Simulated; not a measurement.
Reaction (ligand exchange at a Zn–F bond): `[BH2][Zn][F]` + NH₃ → `[BH2][Zn][NH2]` + H–F

Isolated molecules relaxed with PBE0-D4/def2-TZVP; ΔE leaves out vibrations. CCSD(T)/CBS is the MP2 limit (def2-TZVPP, def2-QZVPP) plus CCSD(T) − MP2 in def2-TZVPP, frozen cores. This one scheme is used for every species. Functionals use def2-TZVPP. Scalar relativity is left out up to krypton. Each species was taken in one conformer, which may not be the lowest.

| species | revPBE-D4 energy (Eh) |
| --- | --- |
| `[BH2][Zn][F]` | -1905.17843 |
| NH₃ | -56.56949 |
| `[BH2][Zn][NH2]` | -1861.26277 |
| H–F | -100.45779 |

Question: Work out ΔE.

Answer: ΔE = (-1861.26277) + (-100.45779) − (-1905.17843) − (-56.56949) = 0.02736 Eh = +0.74 eV. CCSD(T)/CBS gives +0.75 eV.

Largest T1 diagnostic among the species: 0.016.

Leaving LDA and LC-ωPBE aside and taking each functional with its dispersion term where it has one, the values, not all of them listed here, spread over 0.15 eV, from PBE-QIDH to B97M-V. LDA lies −0.15 eV from PBE without D4. In def2-TZVPP, CCSD(T) changes the Hartree–Fock value by −0.24 eV (the triples alone add −0.03 eV) and MP2 by −0.29 eV.

Wall times of runs on species here (2 to 7 atoms): revPBE-D4/def2-TZVPP single point (4 runs), 0.15 to 2.1 s each; PBE0-D4/def2-TZVP vibrational analysis (4 runs), 1.2 to 79 s each. They ran on 2 threads of various AMD EPYC and Arm Neoverse processors (where recorded). Some hosts were shared, so the times are rough. The program was a development build.
